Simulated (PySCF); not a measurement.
Deuteron quadrupole couplings in `O[C@H]1C=CCOC1`

Species: C5H8O2.
Numbering: `[OH:1][C@H:2]1[CH:3]=[CH:4][CH2:5][O:6][CH2:7]1` (hydrogens: H8 on O1; H9 on C2; H10 on C3; H11 on C4; H12, H13 on C5; H14, H15 on C7)

Cartesian coordinates in Å at the GFN2-xTB level; atoms count from 1:
```xyz
15
C5H8O2 angstrom
O      2.081    0.164   -0.755
C      1.212    0.220    0.358
C      0.180    1.309    0.190
C     -1.057    1.021   -0.183
C     -1.511   -0.387   -0.424
O     -0.450   -1.313   -0.495
C      0.486   -1.120    0.544
H      1.571   -0.187   -1.497
H      1.852    0.428    1.221
H      0.511    2.324    0.341
H     -1.810    1.784   -0.312
H     -2.215   -0.678    0.377
H     -2.037   -0.463   -1.381
H      1.194   -1.948    0.471
H     -0.011   -1.147    1.524
```

Level: PBE0/pcSseg-1 (PySCF, non-relativistic); Q(2H) = 0.00286 b; rigid geometry, the same for H and D, with no vibrational averaging.

**Question.** Rank these positions by the coupling χzz of a deuteron there, largest first.
A. H12 (methylene hydrogen)
B. H11 (vinylic hydrogen)
C. H9 (methine hydrogen)
D. H8 (hydroxyl hydrogen)
E. H14 (methylene hydrogen)

**Answer.** D (303 kHz), B (221 kHz), E (199 kHz), C (195 kHz), A (185 kHz).

**Question.** What are Vzz, η and χzz (234.96 MHz × Q × Vzz) at all hydrogens?

**Answer.** 
| atom | bonded to | bond length (Å) | Vzz (au) | η | χzz (kHz) |
| --- | --- | --- | --- | --- | --- |
| H8 | O1 | 0.966 | 0.4512 | 0.15 | 303 |
| H9 | C2 | 1.095 | 0.2900 | 0.03 | 195 |
| H10 | C3 | 1.079 | 0.3312 | 0.06 | 223 |
| H11 | C4 | 1.080 | 0.3293 | 0.06 | 221 |
| H12 | C5 | 1.105 | 0.2755 | 0.07 | 185 |
| H13 | C5 | 1.094 | 0.2940 | 0.06 | 198 |
| H14 | C7 | 1.092 | 0.2964 | 0.06 | 199 |
| H15 | C7 | 1.099 | 0.2843 | 0.07 | 191 |

**Question.** Average by the element that carries the hydrogen.

**Answer.** on O: 303 kHz over 1 position, mean bond length 0.966 Å; on C: 202 kHz over 7 positions, mean bond length 1.092 Å.

**Question.** How does χzz go with the bond length over the 7 C–H bonds?

**Answer.** A straight-line fit has a slope of -14.9 kHz for each 0.01 Å, with a correlation coefficient of -0.99, over lengths from 1.079 to 1.105 Å. The longer bonds have the smaller couplings here.

The structure is a single GFN2-xTB conformer in the gas phase; no vibrational or solvent corrections. GFN2-xTB bond lengths can be off by several hundredths of an ångström, more for odd bonds, and the gradients follow them. These gradients aren't converged with respect to the basis.

The run behind these numbers computed NMR shieldings as well. Hardware: one thread of an Arm Neoverse N1 (shared host). Cost: 31 s of wall time.
